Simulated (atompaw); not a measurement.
## PBE PAW (atompaw) dataset for Co (Z = 27), scalar-relativistic all-electron reference.

The input file (atompaw 4.2.0.5):

```
Co 27
GGA-PBE scalarrelativistic loggrid 1500 logderivrange -10 5 376
4 4 3 0 0 0
4 1 0
3 2 7
0 0 0
c
c
v
v
c
v
v
v
2
1.65 1.35 1.60 1.00
n
n
y
0.3
n
custom rrkj vanderbiltortho sinc
3 0.5 ultrasoft
1.25
1.65
0.85
1.65
1.65
0.90
PWSCFOUT
UPFDX 0.0125d0 UPFXMIN -7.d0 UPFZMESH 27.d0
END
```

Command:

```bash
atompaw < Co.input > Co.log
```

Resulting log (summary file):

```
[... start of the log left out ...]
   Valence                  :     -376.11328643473382

 PAW parameters:
       lmax =            2
         rc =    1.6587811399915384
        irc =         1034
   rc_shape =    1.3585690904440262
    rc_vloc =    1.6044940235476037
    rc_core =    1.0069619094910682
   Vloc: Non norm-conserving form with l= 3;e=   5.0000E-01
   Projector type: RRKJ pseudization + Vanderbilt ortho.
   Sinc^2 compensation charge shape zeroed at   1.3586E+00

 Number of basis functions     6
 No.   n  nodes  l      Energy         Cp coeff         Occ
  1    3    2    0   -0.7526606E+01  0.4522880E+00  0.2000000E+01
  2    4    3    0   -0.4020440E+00 -0.1453878E+01  0.2000000E+01
  3    3    1    1   -0.4824203E+01 -0.4480520E+00  0.6000000E+01
  4    4    2    1   -0.9382573E-01 -0.3392262E+01  0.0000000E+00
  5    3    0    2   -0.6029964E+00 -0.1448966E+01  0.7000000E+01
  6  999    1    2    0.3000000E+00 -0.2749204E-02  0.0000000E+00

 Eigenvalues of overlap operator (in the basis of projectors):
    1       -5.58967993E-01
    2       -2.64279649E-03
    3        7.38810192E-02
    4        1.78911309E+01
    5        3.02392999E+01
    6        1.24179203E+02

The overlap operator has at least one negative eigenvalue!
It might be not positive definite...
Program is stopping.
This probably means that your projectors are too similar
or that your PAW basis is incomplete.
Advice: try to change your input parameters (f.i. : reference energies).
```

The run stopped because the overlap operator built from these waves and projectors is not positive definite.

The run took about 6.4 s on one core of a shared server CPU.
